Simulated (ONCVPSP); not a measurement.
# Logarithmic derivatives: niobium, ONCV

| Item | Value |
| --- | --- |
| Element | niobium |
| Generator | ONCVPSP 4.0.1 |
| Type | optimised norm-conserving Vanderbilt (ONCV) |
| Functional | Wu-Cohen |
| Relativity | scalar-relativistic |
| Frozen core | [Ar] 3d10 |
| Valence charge | 13 |
| Reference configuration | 4s2 4p6 4d4 5s0.75 5p0.25 |
| Partial waves | 4s+5s: rc 1.90 bohr, ncon 4, nbas 8, qcut 8.3 1/bohr, 2 projectors; 4p+5p: rc 2.55 bohr, ncon 3, nbas 6, qcut 5.8 1/bohr, 2 projectors; 4d: rc 1.90 bohr, ncon 5, nbas 10, qcut 6.7 1/bohr, local |
| Local potential | the d channel |
| Core correction | polynomial model core, fcfact 0.3 |

The phase is arctan(r·R′/R) of the radial function R(r), unwrapped; energies in Ha, scanned from -4 to 5 Ha. A pole is an energy at which the radial function vanishes at the test radius. The pseudo phase is shifted by a multiple of π to meet the all-electron one at the reference energy, and phase errors are pseudo minus all-electron; the curves can meet again beyond the range given. Levels narrower than the energy grid can be missing from the lists of poles.

Question: For each channel, where are the poles, and over which energies does the pseudopotential scatter like the atom?

Answer:

```tsv
channel	radius (bohr)	reference energy (Ha)	poles, all-electron	poles, pseudo	unbroken range about the reference energy with phases within 0.05 rad	phase error 1 Ha above the reference energy (rad)
s	1.93	-0.16	-1.85, 4.82	-1.85	the whole range	+0.004
p	2.58	-0.05	-1.21, 2.18	-1.21, 1.65, 2.92	below 1.5	-0.013
d	1.93	-0.12	0.95	0.95	below 2.9	+0.001
```

Phases in the d channel:

| E (Ha) | all-electron | pseudo |
| --- | --- | --- |
| -3.98 | 1.334 | 1.334 |
| -3.50 | 1.311 | 1.312 |
| -3.02 | 1.282 | 1.282 |
| -2.54 | 1.240 | 1.241 |
| -2.06 | 1.177 | 1.178 |
| -1.58 | 1.067 | 1.068 |
| -1.10 | 0.824 | 0.825 |
| -0.62 | 0.088 | 0.089 |
| -0.14 | -0.975 | -0.975 |
| 0.34 | -1.370 | -1.369 |
| 0.82 | -1.539 | -1.538 |
| 1.30 | -1.649 | -1.647 |
| 1.78 | -1.755 | -1.750 |
| 2.26 | -1.899 | -1.887 |
| 2.74 | -2.192 | -2.157 |
| 3.22 | -3.043 | -2.933 |
| 3.70 | -4.011 | -3.955 |
| 4.18 | -4.345 | -4.324 |
| 4.66 | -4.484 | -4.474 |

Cost: the ONCVPSP run behind this took 4.3 s (wall time) on one thread (processor not recorded).
